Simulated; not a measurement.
All-electron atom: neutral protactinium in [Rn] 5f2 6d1 7s2. Calculated with a radial shooting solver on a logarithmic mesh with Libxc functionals: Dirac Kohn-Sham, BLYP, spin-unpolarised, spherical densities, finite nucleus; open shells fill j = l - 1/2 first; Fermi nuclear charge, rms radius 5.6995 fm.

Radial electron density D(r) = 4 pi r^2 rho(r):

r (bohr),D(r) (e/bohr)
0.003227,83.65
0.004444,108.3
0.00612,129.5
0.008428,140.0
0.01161,136.0
0.01598,125.1
0.02201,127.3
0.03056,154.4
0.04208,175.7
0.05795,157.6
0.0798,142.3
0.1099,167.5
0.1513,146.5
0.2084,103.7
0.287,121.3
0.3984,86.87
0.5487,43.55
0.7556,34.30
1.041,19.25
1.433,10.57
1.973,5.774
2.718,2.310
3.743,1.060
5.195,0.4322
7.155,0.09166
9.853,0.007634
13.57,0.0002088

D(r) has 4 maxima, at r = 0.00898, 0.0428, 0.119, 0.296 bohr, and minima at 0.0183, 0.0755, 0.212 bohr, inside which lie 2.06, 10.91, 30.10 electrons.

The run behind this took 0.22 s (wall time) on one thread (processor not recorded).
